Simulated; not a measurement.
Species: the bohrium ion Bh4+. Configuration: [Rn] 5f14 6d3. Calculated with a radial shooting solver on a logarithmic mesh with Libxc functionals: scalar-relativistic Kohn-Sham, LDA (Slater exchange, Perdew-Wang correlation), spin-polarised, spherical densities, finite nucleus; open shells are filled with parallel spins first (spin-orbit coupling, left out, can overturn this in heavy ions); Fermi nuclear charge, rms radius 5.97 fm (estimated from 0.836 A^(1/3) + 0.57 fm).

Normalised radial functions P(r) = r R(r), r in bohr:

r	6p up
0.0005483	0.0018
0.0007372	0.0029
0.0009991	0.0046
0.001343	0.0073
0.001806	0.0114
0.002448	0.0180
0.003291	0.0279
0.00446	0.0430
0.005996	0.0645
0.008126	0.0948
0.01093	0.1323
0.01469	0.1732
0.01991	0.2060
0.02677	0.2052
0.03628	0.1393
0.04877	-0.0046
0.0661	-0.1922
0.08887	-0.2861
0.1195	-0.1464
0.1619	0.2031
0.2177	0.3930
0.295	0.0809
0.3967	-0.4520
0.5376	-0.4704
0.7228	0.2098
0.9718	0.9015
1.317	1.0131
1.771	0.6489
2.4	0.2443
3.226	0.0522
4.373	0.0049
5.879	0.0002

6p up: eigenvalue -85.929 eV, 4 radial nodes at r = 0.0484, 0.137, 0.308, 0.670 bohr, <r> = 1.31 bohr, 90 % of the charge inside 1.87 bohr.

The run behind this took 0.53 s on one thread (processor not recorded).
